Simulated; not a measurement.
Values are calculated unless marked as measured or tabulated.
Task: The francium ion Fr+ is in [Rn]. Code: a radial shooting solver on a logarithmic mesh with Libxc functionals. Model: Dirac Kohn-Sham, BLYP, spin-unpolarised, spherical densities, finite nucleus; Fermi nuclear charge, rms radius of each element as measured or else 0.836 A^(1/3) + 0.57 fm. Sub-shells are occupied by j as written (lower j first in brackets). One electron is removed from 6p3/2, 6s1/2, 6p1/2, 5d5/2 in turn, with full relaxation. Which removal costs least, and what does each cost?

Result: 6p3/2 20.499 eV; 6p1/2 25.566 eV; 6s1/2 38.806 eV; 5d5/2 68.111 eV. The 6p3/2 electron leaves first.

Timing: 5 timed runs behind this took 0.18 to 0.19 s of wall time each (median 0.18 s), on one thread (processor not recorded).
